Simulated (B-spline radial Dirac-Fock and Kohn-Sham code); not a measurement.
# Binding energies of Lr

System: the free lawrencium atom, 1s2 2s2 2p6 3s2 3p6 3d10 4s2 4p6 4d10 4f14 5s2 5p6 5d10 5f14 6s2 6p6 6d1 7s2 (an excited configuration); nuclear rms radius 5.9465 fm (A = 266).

The run's input, task.json:

```json
{"items": [{
  "Z": 103,
  "q": 0,
  "cfg": [[1, 0, 2], [2, 0, 2], [2, 1, 6], [3, 0, 2], [3, 1, 6], [3, 2, 10], [4, 0, 2], [4, 1, 6], [4, 2, 10], [4, 3, 14], [5, 0, 2], [5, 1, 6], [5, 2, 10], [5, 3, 14], [6, 0, 2], [6, 1, 6], [6, 2, 1], [7, 0, 2]],
  "A": 266,
  "rrms": 5.9465,
  "do": ["binding"]
}]}
```

Launch: `python xray_run.py task.json out`

Calculated with a B-spline atomic structure program, using Dirac-Fock (average of configuration) total-energy differences with a finite nucleus, the Breit interaction including its frequency dependence, and self-energy and vacuum-polarisation corrections. Electron correlation is not included. Energies are counted from the vacuum level.

All terms are in eV, carry their sign (relaxation lowers the binding energy) and add up to the binding energy; ⟨r⟩ is the mean radius of the orbital in the initial state.

```
subshell  −ε (Koopmans)  relaxation    Gaunt  retardation  self-energy  vacuum polarisation  binding energy  ⟨r⟩ (bohr)
       K       154186.6     -120.85  -796.19        77.60      -550.57               164.81        152961.4       0.011
      L1        30334.3      -73.79  -103.60         8.49       -98.00                28.96         30096.4       0.047
      L2        29355.6      -80.65  -172.52        14.48       -15.04                 5.21         29107.1       0.037
      L3        22519.4      -71.76  -101.49        25.89        -9.12                -0.79         22362.1       0.049
      M1         8019.2      -44.39   -21.74         1.91       -22.99                 6.92          7938.9       0.123
      M2         7568.1      -46.37   -35.50         2.34        -4.18                 1.39          7485.8       0.115
      M3         5933.7      -41.44   -20.31         5.47        -2.57                -0.25          5874.6       0.136
      M4         5241.3      -45.66   -15.62         1.62         1.28                -0.29          5182.6       0.117
      M5         4936.9      -44.15   -11.09         1.76         0.54                -0.26          4883.7       0.123
      N1         2222.5      -23.78    -5.39         0.48        -6.38                 1.93          2189.4       0.265
      N2         2010.1      -24.12    -8.86         0.55        -1.05                 0.38          1977.0       0.262
      N3         1555.7      -21.48    -4.54         1.39        -0.62                -0.09          1530.3       0.301
      N4         1223.7      -22.03    -2.84         0.25         0.39                -0.09          1199.4       0.294
      N5         1144.1      -21.31    -1.71         0.30         0.21                -0.09          1121.5       0.305
      N6          707.1      -22.62    -0.23        -0.11         0.38                -0.07           684.4       0.287
      N7          684.8      -22.23     0.29        -0.10         0.30                -0.07           663.0       0.292
      O1          538.4      -11.88    -1.32         0.11        -1.72                 0.52           524.1       0.540
      O2          447.2      -11.55    -2.12         0.11        -0.24                 0.09           433.5       0.555
      O3          327.8       -9.83    -0.95         0.33        -0.12                -0.03           317.2       0.635
      O4          193.1       -8.91    -0.41         0.03         0.12                -0.03           183.9       0.691
      O5          175.0       -8.41    -0.16         0.04         0.08                -0.03           166.6       0.719
      O6          22.38       -6.00     0.13        -0.03         0.08                -0.02           16.54       0.961
      O7          19.45       -5.70     0.20        -0.03         0.07                -0.02           13.97       0.995
      P1          83.64       -3.82    -0.23         0.02        -0.34                 0.10           79.36       1.191
      P2          53.23       -3.45    -0.33         0.01        -0.02                 0.01           49.45       1.310
      P3          32.76       -2.46    -0.10         0.04         0.01                -0.01           30.24       1.596
    P4,5           4.09       -0.50     0.01         0.00         0.02                -0.01            3.61       3.283
      Q1           6.74       -0.40    -0.01         0.00        -0.02                 0.01            6.32       3.676
```

For the deepest level, K (1s), the Breit terms make up -0.470 % of the binding energy, QED -0.252 % and orbital relaxation -0.079 %.
